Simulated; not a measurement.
Geometry optimisation, RKS PBE0-D4/6-31G.

Input file:

```yaml
crystal:
  periodic: [false, false, false]
  atoms:
    - { symbol: C, position_ang: [-1.4902, -0.445, 1.9629] }
    - { symbol: C, position_ang: [-0.7498, 0.5817, 1.5279] }
    - { symbol: S, position_ang: [0.8404, 0.2272, 0.8285] }
    - { symbol: C, position_ang: [0.3314, 0.1497, -0.8705] }
    - { symbol: Al, position_ang: [1.7819, -0.2578, -2.1052] }
    - { symbol: H, position_ang: [-2.5144, -0.1565, 2.3666] }
    - { symbol: H, position_ang: [-1.1939, -1.4333, 1.8858] }
    - { symbol: H, position_ang: [-1.0358, 1.6332, 1.5993] }
    - { symbol: H, position_ang: [-0.1932, 1.1259, -1.1162] }
    - { symbol: H, position_ang: [-0.4916, -0.6715, -0.9384] }
    - { symbol: H, position_ang: [2.12194, 0.7171, -3.28675] }
    - { symbol: H, position_ang: [2.55398, -1.66678, -1.91014] }
basis:
  gaussian: { orbitals: "6-31G" }
hamiltonian:
  xc: pbe0
  dispersion: d4
relax:
  f_tol: 0.015
  max_steps: 40
```

Command:

```bash
$ dft run input.yaml --threads 1 --pin off --max-ram 2048MiB --backend cpu --events-out ev --progress --plain --runs-dir out
```

**Question.** Where does it end, and by what steps?

**Answer.** The forces met the threshold. The force dipped under the threshold on the way, but the program's further checks kept it going. Limits of this set-up: no polarisation functions. After 27 steps the energy has fallen by 0.539 eV; H10 moved furthest, 0.92 Å.

```
step  energy less start (eV)  largest force component (eV/Å)  accepted
   0                  0.0000                           3.543       yes
   1                 -0.3621                           1.304       yes
   2                 -0.4134                           1.311       yes
   3                 -0.4315                           0.927       yes
   4                 -0.4898                           0.182       yes
   5                 -0.4978                           0.111       yes
   6                 -0.5116                           0.222       yes
   7                 -0.5175                           0.363       yes
   8                 -0.5256                           0.150       yes
   9                 -0.5304                           0.098       yes
  10                 -0.5297                           0.092        no
  11                 -0.5346                           0.126       yes
  12                 -0.5346                           0.182        no
  13                 -0.5357                           0.034       yes
  14                 -0.5366                           0.038       yes
  15                 -0.5368                           0.048       yes
  16                 -0.5370                           0.044       yes
  17                 -0.5374                           0.037       yes
  18                 -0.5378                           0.034       yes
  19                 -0.5381                           0.051       yes
  20                 -0.5383                           0.051       yes
  21                 -0.5385                           0.051       yes
  22                 -0.5386                           0.034       yes
  23                 -0.5386                           0.055        no
  24                 -0.5389                           0.018       yes
  25                 -0.5389                           0.016       yes
  26                 -0.5389                           0.011       yes
  27                 -0.5390                           0.008       yes
```

```xyz
12
Properties=species:S:1:pos:R:3
C -1.650 -0.437 2.367
C -0.949 0.216 1.439
S 0.530 -0.470 0.633
C 0.399 0.327 -1.056
Al 1.900 -0.235 -2.223
H -2.485 0.041 2.869
H -1.412 -1.454 2.661
H -1.189 1.231 1.134
H 0.403 1.420 -0.944
H -0.557 0.047 -1.516
H 1.923 0.343 -3.726
H 3.048 -1.225 -1.695
```

Time of the run: 2 min on 1 CPU thread of a shared host.
